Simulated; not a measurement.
Reactions of C$_{8}$H$_{18}$, SMILES `CCC(C)(C)C(C)C`.

Calculated with an electronic-structure code (gas phase, PBE0-D4/def2-TZVP geometries, no zero-point term in ΔE). CBS: MP2 limit from def2 TZ/QZ plus the TZ coupled-cluster correction, frozen cores. This one scheme is used for every species. Elements past krypton have def2 core potentials. For In outer-core shells are correlated without core-valence functions, which leaves a few kJ/mol of doubt a bond. Scalar relativity is left out up to krypton. One conformer a species, not always the lowest.

Question: Order these by ΔE at CCSD(T)/CBS, lowest first. (An estimate is asked.)
A. `CCC(C)(C)C(C)C` → `CC(C)(C)C(C)(C)C`
B. `CCC(C)(C)C(C)C` + H₂ → propane + `CCC(C)C`
C. `CCC(C)(C)C(C)C` + `[SH][Zn][Cl]` → `C[S][Zn][Cl]` + `CCC(C)(C)CC`
D. `CCC(C)(C)C(C)C` + `CC(O)Cl` → `COC(C)Cl` + `CCC(C)C(C)C`
E. `CCC(C)(C)C(C)C` + `[OH][In]([OH])[OH]` → `C[O][In]([OH])[OH]` + `CCC(C)(C)CC`

Answer: B (-56.3 kJ/mol), A (-3.0 kJ/mol), C (+22.8 kJ/mol), D (+40.3 kJ/mol), E (+62.8 kJ/mol).

Largest T1 diagnostic: 0.017, for `[OH][In]([OH])[OH]`.

Wall-clock times of runs on species here: PBE0-D4/def2-TZVP vibrational analysis (7 runs), 0.15 s to 4.6 min each. They ran on 2 to 4 threads of various Arm Neoverse and Intel Xeon processors (where recorded). Some shared hosts; development build.
